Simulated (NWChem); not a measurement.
```json
[
 {"": "A", "SMILES": "[SiH2](Cl)CO", "formula": "CH5ClOSi", "geometry optimised at": "B3LYP/6-31G* (spherical d)"},
 {"": "B", "SMILES": "[OH][Ge][Br]", "formula": "GeHOBr, singlet", "geometry optimised at": "PBE0/def2-SVP"},
 {"": "C", "SMILES": "[SiH2](C)C#C", "formula": "C3H6Si", "geometry optimised at": "PBE-D3(BJ)/def2-SVP"},
 {"": "D", "SMILES": "[F][Zn][SH]", "formula": "ZnHSF", "geometry optimised at": "B3LYP/6-31G* (spherical d)"}
]
```

Question: Rank by dipole moment, lowest first, as NWChem gives it at MPW1K/def2-TZVP. Flexible species stand in one conformer each, which need not be the lowest.

Answer: C (0.77 D), D (1.64 D), A (2.63 D), B (3.35 D)
